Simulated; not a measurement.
```yaml
crystal:
  periodic: [false, false, false]
  atoms:
    - {symbol: C, position_ang: [-0.986468, 1.615322, -0.972917]}
    - {symbol: Sn, position_ang: [0.098432, -0.177164, -1.366346]}
    - {symbol: N, position_ang: [0.086143, -1.282342, 0.338994]}
    - {symbol: Si, position_ang: [0.718546, -0.814132, 1.857286]}
    - {symbol: H, position_ang: [-2.013563, 1.368578, -0.704785]}
    - {symbol: H, position_ang: [-0.518448, 2.144664, -0.142664]}
    - {symbol: H, position_ang: [-0.988531, 2.262440, -1.850543]}
    - {symbol: H, position_ang: [-0.647949, -1.171494, -2.540312]}
    - {symbol: H, position_ang: [1.721207, 0.162688, -1.797173]}
    - {symbol: H, position_ang: [-0.207957, -2.239743, 0.218500]}
    - {symbol: H, position_ang: [1.085661, 0.625333, 1.738101]}
    - {symbol: H, position_ang: [-0.265601, -0.960043, 2.968671]}
    - {symbol: H, position_ang: [1.938928, -1.569106, 2.267886]}
basis:
  gaussian: {orbitals: def2-TZVP}
hamiltonian: {xc: {name: B2GP-PLYP}}
scf: {lower_state_search: light}
output: {forces: true}
```

```sh
$ dft run in.yaml --threads 4 --pin off --events-out ev --progress --plain --max-ram 10444MiB
```

Shortened log:

```
Functional definition: B2GP-PLYP
  name "B2GP-PLYP"
  cite "Karton, Tarnopolsky, Lamère, Schatz & Martin, J. Phys. Chem. A 112, 12868 (2008) doi:10.1021/jp801805p"
  cite "Becke, Phys. Rev. A 38, 3098 (1988) doi:10.1103/PhysRevA.38.3098"
  cite "Lee, Yang & Parr, Phys. Rev. B 37, 785 (1988) doi:10.1103/PhysRevB.37.785"
  parameter a = 0.65
  parameter c = 0.36
  exchange = (1 - a)*b88_x + a*exact_x
  correlation = (1 - c)*lyp_c + c*(mp2_os + mp2_ss)
1535 factors; integrals over basis functions are off by at most 1.1e-3 eV
mean field evaluation 1: about -16353.4327 eV, gradient 5.8e1 eV
mean field evaluation 2: about -16353.5429 eV, gradient 5.8e1 eV
mean field evaluation 4: about -16360.3133 eV, gradient 6.4e0 eV
mean field evaluation 8: about -16360.4075 eV, gradient 3.9e-1 eV
mean field evaluation 16: about -16360.4079 eV, gradient 8.8e-5 eV
mean field -16360.40785555 eV, -601.2338992089 hartree, gradient 6.8e-6 eV, S^2 0.000000; 0 other end points of the search recorded, 0 dependent functions left out
11 core orbitals not correlated: weight in the atoms' cores, before any rotation towards them, 1.000 or more for the frozen orbitals, at most 0.000 for the correlated occupied ones
reference -16360.40801119 eV, -601.2339049284 hartree; 18, 18 occupied and 174, 174 virtual orbitals, 1535 factors
second order -25.97478861 eV of doubles, -0.00000000 eV of singles
the calculation of the forces begins
Total energy: -16369.75893509 eV, -601.5775450434 hartree
Atom 0 at    -0.986468     1.615322    -0.972917 Å, force    -0.041504     0.081559     0.012579 eV/Å
Atom 1 at     0.098432    -0.177164    -1.366346 Å, force     0.049649    -0.045763    -0.132910 eV/Å
Atom 2 at     0.086143    -1.282342     0.338994 Å, force    -0.011740    -0.027941    -0.037315 eV/Å
Atom 3 at     0.718546    -0.814132     1.857286 Å, force     0.094695     0.061910     0.246080 eV/Å
Atom 4 at    -2.013563     1.368578    -0.704785 Å, force     0.095995     0.029147    -0.027853 eV/Å
Atom 5 at    -0.518448     2.144664    -0.142664 Å, force    -0.051284    -0.045908    -0.085645 eV/Å
Atom 6 at    -0.988531     2.262440    -1.850543 Å, force    -0.006633    -0.054797     0.084707 eV/Å
Atom 7 at    -0.647949    -1.171494    -2.540312 Å, force     0.056474     0.074710     0.079384 eV/Å
Atom 8 at     1.721207     0.162688    -1.797173 Å, force    -0.117504    -0.022290     0.024612 eV/Å
Atom 9 at    -0.207957    -2.239743     0.218500 Å, force     0.002456     0.018922     0.002492 eV/Å
Atom 10 at     1.085661     0.625333     1.738101 Å, force    -0.042828    -0.167734     0.009975 eV/Å
Atom 11 at    -0.265601    -0.960043     2.968671 Å, force     0.120057     0.011934    -0.130040 eV/Å
Atom 12 at     1.938928    -1.569106     2.267886 Å, force    -0.147833     0.086252    -0.046065 eV/Å
Dipole moment:    -0.161185     0.018027    -0.253205 e Å
```

Hardware: 4 threads of an Arm Neoverse V1 on a shared host. Wall time 12 s, peak host memory 0.7 GiB.
